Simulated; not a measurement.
Reactions of ClH2NO2W, SMILES `[NH2][W](=[O])(=[O])[Cl]`.

Computed with an electronic-structure code on PBE0-D4/def2-TZVP structures; ΔE is electronic, products minus reactants. CCSD(T)/CBS adds triple-zeta CCSD(T) − MP2 to the extrapolated MP2 energy (def2 sets, frozen cores). This one scheme is used for every species. Functionals use def2-TZVPP. B3LYP here is the variant with VWN-RPA as its local correlation; programs differ in this. Elements past krypton have def2 core potentials. For Ge, In, Sn, W outer-core shells are correlated without core-valence functions, which leaves a few kJ/mol of doubt a bond. Scalar relativity is left out up to krypton. One conformer a species, not always the lowest.

| reaction | MP2/CBS(def2) (eV) | ωB97M-V (eV) | B3LYP-D4 (eV) | CCSD/CBS(def2) (eV) | CCSD(T)/CBS(def2) (eV) |
| --- | --- | --- | --- | --- | --- |
| `[NH2][W](=[O])(=[O])[Cl]` + `CC(=N)O` → `[NH2][W](=[O])(=[O])[OH]` + `CC(=N)Cl` | 0.68 | 0.60 | 0.56 | 0.59 | 0.59 |
| `[NH2][W](=[O])(=[O])[Cl]` + `[CH3][GeH]` → `[CH3][W](=[O])(=[O])[Cl]` + `[NH2][GeH]` | -0.14 | -0.09 | -0.09 | -0.10 | -0.11 |
| `[NH2][W](=[O])(=[O])[Cl]` + `C[CH2][In]([Cl])[Cl]` → `[O]=[W](=[O])([Cl])[Cl]` + `C[CH2][In]([NH2])[Cl]` | 0.53 | 0.77 | 0.77 | 0.74 | 0.68 |
| `[NH2][W](=[O])(=[O])[Cl]` + `C[SiH](F)[SiH2]O` → `[NH2][W](=[O])(=[O])[F]` + `C[SiH](Cl)[SiH2]O` | 0.45 | 0.24 | 0.28 | 0.34 | 0.35 |
| `[NH2][W](=[O])(=[O])[Cl]` + H₂O → `[NH2][W](=[O])(=[O])[OH]` + HCl | 0.53 | 0.29 | 0.31 | 0.34 | 0.38 |
| `[NH2][W](=[O])(=[O])[Cl]` + `CC[SiH2][SnH3]` → `[CH3][W]([NH2])(=[O])=[O]` + `ClC[SiH2][SnH3]` | 1.74 | 1.57 | 1.61 | 1.56 | 1.58 |
| `[NH2][W](=[O])(=[O])[Cl]` + `CC[SiH](O)[SiH3]` → `[O]=[W](=[O])([OH])[Cl]` + `CC[SiH](N)[SiH3]` | 0.26 | 0.23 | 0.24 | 0.28 | 0.27 |

Largest T1 diagnostic: 0.023, for `[CH3][W](=[O])(=[O])[Cl]`.

Wall times of runs on species here (2 to 16 atoms): PBE0-D4/def2-TZVPP single point (21 runs), 0.2 to 23 s each on 2 to 4 threads, plus one NVIDIA H100 GPU for 4 of the runs; PBE0-D4/def2-TZVP vibrational analysis (17 runs), 0.8 s to 11 min each on 2 to 4 threads, plus one NVIDIA H100 GPU for 2 of the runs. They ran on various AMD EPYC, Arm Neoverse and Intel Xeon processors (where recorded). Some hosts and some GPUs were shared with other jobs. The program was a development build.
